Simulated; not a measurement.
```yaml
crystal:
  periodic: [false, false, false]
  atoms:
    - {symbol: B, position_ang: [-1.197299, 0.464676, 0.215247]}
    - {symbol: Si, position_ang: [0.160482, -0.481705, 1.099334]}
    - {symbol: S, position_ang: [-0.052000, -0.613591, -1.192047]}
    - {symbol: C, position_ang: [1.105679, 0.373832, -1.664883]}
    - {symbol: N, position_ang: [1.856097, 1.107255, -1.892947]}
    - {symbol: H, position_ang: [-2.232170, -0.105780, 0.294845]}
    - {symbol: H, position_ang: [-1.084078, 1.581825, 0.056431]}
    - {symbol: H, position_ang: [0.021161, -2.154048, 1.606249]}
    - {symbol: H, position_ang: [1.584838, -0.014995, 1.283465]}
basis:
  gaussian: {orbitals: def2-SVPD, final_grid: {core_spheres: 8, valence_spheres: 7, degree: 23}, point_charges: [{charge: 1.00, position_ang: [5.706, -0.390, -0.110]}]}
magnetization: {spin_polarized: true, initial_magnetization: 2}
hamiltonian: {xc: {name: wB97}}
```

```sh
$ dft run in.yaml --threads 2 --pin off --events-out ev --progress --plain --max-ram 4352MiB
```

Output, abridged:

```
Functional definition: wB97
  name "wB97"
  cite "Chai & Head-Gordon, J. Chem. Phys. 128, 084106 (2008) doi:10.1063/1.2834918"
  cite "Becke, J. Chem. Phys. 107, 8554 (1997) doi:10.1063/1.475007"
  parameter omega = 0.4/bohr
  parameter cx1 = 1.13116
  parameter cx2 = -2.74915
  parameter cx3 = 12.0900
  parameter cx4 = -5.71642
  parameter css1 = -2.55352
  parameter css2 = 11.8926
  parameter css3 = -26.9452
  parameter css4 = 17.0927
  parameter cos1 = 3.99051
  parameter cos2 = -17.0066
  parameter cos3 = 1.07292
  parameter cos4 = 8.88211
  # The coefficients of nought are those of the uniform gas.
  exchange = spin_sum(e_x_unif_sr(omega)*poly(b97_u_x, 1, cx1, cx2, cx3, cx4)) + exact_x_lr(omega)
  correlation = spin_sum(e_c_pw_same_spin*poly(b97_u_same, 1, css1, css2, css3, css4))
      + integral(e_c_pw_opposite_spin*poly(b97_u_opposite, 1, cos1, cos2, cos3, cos4))
1257 factors; their error is unknown
626 factors; integrals over basis functions are off by at most 2.9e-5 eV
mean field evaluation 1: about -21957.0439 eV, gradient 3.7e1 eV
mean field evaluation 2: about -21933.1262 eV, gradient 7.0e1 eV
mean field evaluation 4: about -21964.8779 eV, gradient 3.4e0 eV
mean field evaluation 8: about -21965.3136 eV, gradient 3.8e-1 eV
mean field evaluation 16: about -21965.2949 eV, gradient 1.2e-2 eV
mean field -21965.29489693 eV, -807.2096988506 hartree, gradient 6.0e-5 eV, S^2 2.012524; 2 other end points of the search recorded, 0 dependent functions left out
reference -21965.29488455 eV, -807.2096983957 hartree; 27, 25 occupied and 116, 118 virtual orbitals, 1257 factors
Total energy: -21965.29488455 eV, -807.2096983957 hartree
```

Hardware: 2 threads of an Arm Neoverse V1 on a shared host. Wall time 7 s, peak host memory 0.34 GiB.
